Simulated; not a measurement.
Sr XXXIV, configuration [He] 2s2 2p1 (the NIST ground configuration). All-electron calculation, Dirac Kohn-Sham, XLYP, spin-unpolarised, spherical densities, finite nucleus; open shells are shared between the two j in proportion to 2j + 1; Fermi nuclear charge, rms radius 4.224 fm. Program: a radial shooting solver on a logarithmic mesh with Libxc functionals.

Unscreened Slater integrals over Kohn-Sham orbitals (cm^-1). Large and small components are both included.

| integral | value |
|---|---|
| F0(2p3/2,2p3/2) | 1430000 |
| F2(2p3/2,2p3/2) | 687100 |
| F0(2p3/2,2p1/2) | 1448900 |
| G2(2p3/2,2p1/2) | 683560 |
| F0(2p3/2,2s1/2) | 1306500 |
| G1(2p3/2,2s1/2) | 729170 |
| F0(2p3/2,1s1/2) | 1928000 |
| G1(2p3/2,1s1/2) | 368070 |
| F0(2p1/2,2p1/2) | 1468800 |
| F0(2p1/2,2s1/2) | 1320200 |
| G1(2p1/2,2s1/2) | 722220 |
| F0(2p1/2,1s1/2) | 1989800 |
| G1(2p1/2,1s1/2) | 379390 |
| F0(2s1/2,2s1/2) | 1229300 |
| F0(2s1/2,1s1/2) | 1730600 |
| G0(2s1/2,1s1/2) | 181860 |
| F0(1s1/2,1s1/2) | 5299500 |

Cost: the calculation behind this took 0.08 s of wall time on one thread (processor not recorded).
